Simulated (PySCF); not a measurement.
PySCF input (HF/def2-TZVPD):

```python
from pyscf import gto, scf, dft

mol = gto.M(
    atom='''
    C    -1.79943925   -0.19554981   -0.30553247
    C    -0.51248260   -0.03502748    0.50256221
    C     0.78164241    0.06731417   -0.37023331
    O     1.90548821    0.20653768    0.30822573
    H    -1.75734433   -1.09873935   -0.92416679
    H    -1.93721244    0.65229267   -0.98554235
    H    -2.69584437   -0.26564432    0.32170343
    H    -0.55987408    0.86668066    1.12501284
    H    -0.38022345   -0.88223410    1.18631418
    H     0.54328338    0.91190750   -1.10595370
    H     0.72498623   -0.85698583   -1.04395209
    ''',
    basis='def2-tzvpd',
    charge=-1,
    spin=0,
    verbose=4,
)

mf = scf.RHF(mol).density_fit(auxbasis='def2-universal-jkfit')
mf.conv_tol = 1e-9
mf.max_cycle = 100
mf.max_memory = 1500
mf.kernel()
if not mf.converged:
    mf = mf.newton()
    mf.kernel(mf.make_rdm1())
mf.analyze()
```

Output:

```
PySCF version 2.14.0

[INPUT] verbose = 4
[INPUT] num. atoms = 11
[INPUT] num. electrons = 34
[INPUT] charge = -1
[INPUT] spin (= nelec alpha-beta = 2S) = 0
[INPUT] symmetry False subgroup None
[INPUT] Mole.unit = angstrom
[INPUT] Symbol           X                Y                Z      unit          X                Y                Z       unit  Magmom
[INPUT]  1 C     -1.799439250000  -0.195549810000  -0.305532470000 AA   -3.400447360293  -0.369535584611  -0.577372690462 Bohr   0.0
[INPUT]  2 C     -0.512482600000  -0.035027480000   0.502562210000 AA   -0.968451757605  -0.066192344034   0.949704937456 Bohr   0.0
[INPUT]  3 C      0.781642410000   0.067314170000  -0.370233310000 AA    1.477090082245   0.127205345602  -0.699639558091 Bohr   0.0
[INPUT]  4 O      1.905488210000   0.206537680000   0.308225730000 AA    3.600850850488   0.390299649603   0.582462214244 Bohr   0.0
[INPUT]  5 H     -1.757344330000  -1.098739350000  -0.924166790000 AA   -3.320899490257  -2.076316453783  -1.746422126518 Bohr   0.0
[INPUT]  6 H     -1.937212440000   0.652292670000  -0.985542350000 AA   -3.660800956700   1.232654499361  -1.862405125660 Bohr   0.0
[INPUT]  7 H     -2.695844370000  -0.265644320000   0.321703430000 AA   -5.094407533751  -0.501995011346   0.607931376033 Bohr   0.0
[INPUT]  8 H     -0.559874080000   0.866680660000   1.125012840000 AA   -1.058008675443   1.637789084857   2.125966154219 Bohr   0.0
[INPUT]  9 H     -0.380223450000  -0.882234100000   1.186314180000 AA   -0.718518186637  -1.667180826752   2.241808897888 Bohr   0.0
[INPUT] 10 H      0.543283380000   0.911907500000  -1.105953700000 AA    1.026656796228   1.723255425937  -2.089949599449 Bohr   0.0
[INPUT] 11 H      0.724986230000  -0.856985830000  -1.043952090000 AA    1.370025418781  -1.619468511333  -1.972783537267 Bohr   0.0

nuclear repulsion = 121.758822492512
number of shells = 88
number of NR pGTOs = 288
number of NR cGTOs = 214
basis = def2-tzvpd
ecp = {}

******** <class 'pyscf.df.df_jk.DFRHF'> ********
method = DFRHF
initial guess = minao
damping factor = 0
level_shift factor = 0
DIIS = <class 'pyscf.scf.diis.CDIIS'>
diis_start_cycle = 1
diis_space = 8
diis_damp = 0
SCF conv_tol = 1e-09
SCF conv_tol_grad = None
SCF max_cycles = 100
direct_scf = False
Set gradient conv threshold to 3.16228e-05
Initial guess from minao.
******** <class 'pyscf.df.df.DF'> ********
auxbasis = def2-universal-jkfit
init E= -192.845779729346
  HOMO = -0.289771167761409  LUMO = 0.0590001256201283  gap/eV = 9.49055
cycle= 1 E= -192.412210665112  delta_E= 0.434  |g|= 0.805  |ddm|= 2.28
  HOMO = 0.0634093186456045  LUMO = 0.176355468431698  gap/eV = 3.07342
cycle= 2 E= -192.474099797721  delta_E= -0.0619  |g|= 0.69  |ddm|=  2.5
  HOMO = -0.109069446685029  LUMO = 0.187004558690216  gap/eV = 8.05658
cycle= 3 E= -192.561523474353  delta_E= -0.0874  |g|= 0.0613  |ddm|=  1.5
  HOMO = -0.115794772173868  LUMO = 0.191528512730784  gap/eV = 8.36269
cycle= 4 E= -192.562883526129  delta_E= -0.00136  |g|= 0.0127  |ddm|= 0.205
  HOMO = -0.115961618337309  LUMO = 0.191436077751735  gap/eV = 8.36472
cycle= 5 E= -192.562945272456  delta_E= -6.17e-05  |g|= 0.00448  |ddm|= 0.0534
  HOMO = -0.115010743101727  LUMO = 0.191341139710737  gap/eV = 8.33626
cycle= 6 E= -192.562953329178  delta_E= -8.06e-06  |g|= 0.00135  |ddm|= 0.0189
  HOMO = -0.115032621852482  LUMO = 0.191379644905663  gap/eV = 8.33790
[...]
cycle= 10 E= -192.56295454501  delta_E= -6.17e-10  |g|= 9.83e-06  |ddm|= 0.000199
  HOMO = -0.115049144936739  LUMO = 0.191392867435557  gap/eV = 8.33871
Extra cycle  E= -192.562954545069  delta_E= -5.81e-11  |g|= 5.01e-06  |ddm|= 7.12e-05
converged SCF energy = -192.562954545069
**** SCF Summaries ****
Total Energy =                        -192.562954545068521
Nuclear Repulsion Energy =             121.758822492512351
One-electron Energy =                 -510.230353175128755
Two-electron Energy =                  195.908576137547868
Two-electron Coulomb Energy =          222.405527295689922
DFT Exchange-Correlation Energy =      -26.496951158142053
HOMO-LUMO gap [eV] =                     8.338711891408154
**** MO energy ****
MO #1   energy= -20.2099666881108  occ= 2
MO #2   energy= -11.0635494027667  occ= 2
MO #3   energy= -11.0484822794231  occ= 2
MO #4   energy= -11.0294883373325  occ= 2
MO #5   energy= -1.02219698869909  occ= 2
MO #6   energy= -0.859001978308161 occ= 2
MO #7   energy= -0.696683875149439 occ= 2
MO #8   energy= -0.580222748505975 occ= 2
MO #9   energy= -0.450678896384762 occ= 2
MO #10  energy= -0.410357585337628 occ= 2
MO #11  energy= -0.365253456503596 occ= 2
MO #12  energy= -0.360766514315537 occ= 2
MO #13  energy= -0.301201028266623 occ= 2
MO #14  energy= -0.292766956705158 occ= 2
MO #15  energy= -0.284009499264086 occ= 2
MO #16  energy= -0.116929010394529 occ= 2
MO #17  energy= -0.115049144936739 occ= 2
MO #18  energy= 0.191392867435557  occ= 0
MO #19  energy= 0.223151680651383  occ= 0
MO #20  energy= 0.225771943543879  occ= 0
MO #21  energy= 0.255346494849916  occ= 0
MO #22  energy= 0.269457978662441  occ= 0
MO #23  energy= 0.280268642713631  occ= 0
MO #24  energy= 0.290478560896724  occ= 0
MO #25  energy= 0.297821522111305  occ= 0
MO #26  energy= 0.312511459525787  occ= 0
MO #27  energy= 0.323755881398719  occ= 0
MO #28  energy= 0.33523663182137   occ= 0
MO #29  energy= 0.356892579555073  occ= 0
MO #30  energy= 0.367558773942955  occ= 0
MO #31  energy= 0.388839211144785  occ= 0
MO #32  energy= 0.392993031891317  occ= 0
MO #33  energy= 0.417014284301239  occ= 0
MO #34  energy= 0.417258029706414  occ= 0
MO #35  energy= 0.423963226546074  occ= 0
MO #36  energy= 0.443508955191589  occ= 0
MO #37  energy= 0.46710386073215   occ= 0
MO #38  energy= 0.472628751370125  occ= 0
MO #39  energy= 0.475238388654384  occ= 0
MO #40  energy= 0.504752504164575  occ= 0
MO #41  energy= 0.508271439025437  occ= 0
MO #42  energy= 0.515115481759862  occ= 0
MO #43  energy= 0.525933021531519  occ= 0
MO #44  energy= 0.528180314579507  occ= 0
MO #45  energy= 0.529928436296206  occ= 0
MO #46  energy= 0.537820040778239  occ= 0
MO #47  energy= 0.55081723326985   occ= 0
MO #48  energy= 0.557395445939369  occ= 0
MO #49  energy= 0.577545033941783  occ= 0
MO #50  energy= 0.578694854230967  occ= 0
MO #51  energy= 0.589283498689676  occ= 0
MO #52  energy= 0.604912059717323  occ= 0
MO #53  energy= 0.609507935604546  occ= 0
MO #54  energy= 0.624767420091273  occ= 0
MO #55  energy= 0.63295037253232   occ= 0
MO #56  energy= 0.642241564285224  occ= 0
MO #57  energy= 0.655035420636959  occ= 0
MO #58  energy= 0.659041486132822  occ= 0
MO #59  energy= 0.672323415394641  occ= 0
MO #60  energy= 0.676206065070574  occ= 0
MO #61  energy= 0.681087441782829  occ= 0
MO #62  energy= 0.684178573749707  occ= 0
MO #63  energy= 0.692831737329442  occ= 0
MO #64  energy= 0.699583322277362  occ= 0
MO #65  energy= 0.710267773277171  occ= 0
MO #66  energy= 0.722755959871059  occ= 0
MO #67  energy= 0.741396266729541  occ= 0
MO #68  energy= 0.752937201868793  occ= 0
MO #69  energy= 0.798030764899281  occ= 0
MO #70  energy= 0.799940581613603  occ= 0
MO #71  energy= 0.827498984134607  occ= 0
MO #72  energy= 0.853955448426418  occ= 0
MO #73  energy= 0.860093555984868  occ= 0
MO #74  energy= 0.902096643435996  occ= 0
MO #75  energy= 0.943037366510934  occ= 0
MO #76  energy= 0.943249896297592  occ= 0
MO #77  energy= 0.966034896767129  occ= 0
MO #78  energy= 0.979032869400661  occ= 0
MO #79  energy= 0.979297434964455  occ= 0
MO #80  energy= 0.999504735833647  occ= 0
MO #81  energy= 1.00526120541939   occ= 0
MO #82  energy= 1.01199520649002   occ= 0
MO #83  energy= 1.01542352138333   occ= 0
MO #84  energy= 1.03049355453463   occ= 0
MO #85  energy= 1.03365716747443   occ= 0
MO #86  energy= 1.05269623015685   occ= 0
MO #87  energy= 1.0539129892086    occ= 0
MO #88  energy= 1.07055640681558   occ= 0
MO #89  energy= 1.08023591163755   occ= 0
MO #90  energy= 1.08175043386398   occ= 0
MO #91  energy= 1.11400473987228   occ= 0
MO #92  energy= 1.16024741796564   occ= 0
MO #93  energy= 1.17455480681558   occ= 0
MO #94  energy= 1.20088638915625   occ= 0
MO #95  energy= 1.28682208513532   occ= 0
MO #96  energy= 1.29929655199375   occ= 0
MO #97  energy= 1.30591755141425   occ= 0
MO #98  energy= 1.33295337334618   occ= 0
MO #99  energy= 1.38370650818424   occ= 0
MO #100 energy= 1.42870490815174   occ= 0
MO #101 energy= 1.43384817773693   occ= 0
MO #102 energy= 1.48812013830336   occ= 0
MO #103 energy= 1.5069296187452    occ= 0
MO #104 energy= 1.52302429561848   occ= 0
MO #105 energy= 1.57492603020088   occ= 0
MO #106 energy= 1.62326715285785   occ= 0
MO #107 energy= 1.65096038130723   occ= 0
```
